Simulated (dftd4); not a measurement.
BCl2, charge +1, singlet, geometry from GFN2-xTB (a state made from the parent by changing its charge); D4 for pbe0 (dftd4 4.2.0).

dftd4 was given this input:
```
$ dftd4 mol.xyz --func pbe0 --charge 1 --json dftd4.json --noedisp --grad

# file mol.xyz
3

Cl    -0.00000000    -0.00000000    -1.57152695
B      0.00000000     0.00000000     0.00000000
Cl     0.00000000     0.00000000     1.57152695
```

### Question
Predict the main parts of the log of this dftd4 run.

### Answer

```
                    ____  _____ _____     ____  _  _
      -------------|  _ \|  ___|_   _|---|  _ \| || |------------
     |             | | | | |_    | | ___ | | | | || |_           |
     |             | |_| |  _|   | ||___|| |_| |__   _|          |
     |             |____/|_|     |_|     |____/   |_|            |
     |             ===================================           |
     |            E. Caldeweyher, S. Ehlert & S. Grimme          |
     |          Mulliken Center for Theoretical Chemistry        |
     |                    University of Bonn                     |
      -----------------------------------------------------------

Rational (Becke-Johnson) damping: pbe0-D4-ATM
---------------------
  s6         1.0000
  s8         1.2007
  s9         1.0000
  a1         0.4009
  a2         5.0293
 alp        16.0000
--------------------

Dispersion energy:      -1.8568223615789E-03 Eh

Gradient norm:           1.8373113521631E-04 Eh/a0
--------------------------------------------------
     #    Z           dE/dx      dE/dy      dE/dz
--------------------------------------------------
     1   17 Cl    0.000E+00  0.000E+00 -1.299E-04
     2    5 B     0.000E+00  0.000E+00 -5.903E-21
     3   17 Cl    0.000E+00  0.000E+00  1.299E-04
--------------------------------------------------

Virial:
--------------------------------------------------
      component           x          y          z
--------------------------------------------------
          x       0.000E+00  0.000E+00  0.000E+00
          y       0.000E+00  0.000E+00  0.000E+00
          z       0.000E+00  0.000E+00  7.716E-04
--------------------------------------------------

[Info] Dispersion results written to 'dftd4.txt'
[Info] JSON dump of results written to 'dftd4.json'
```
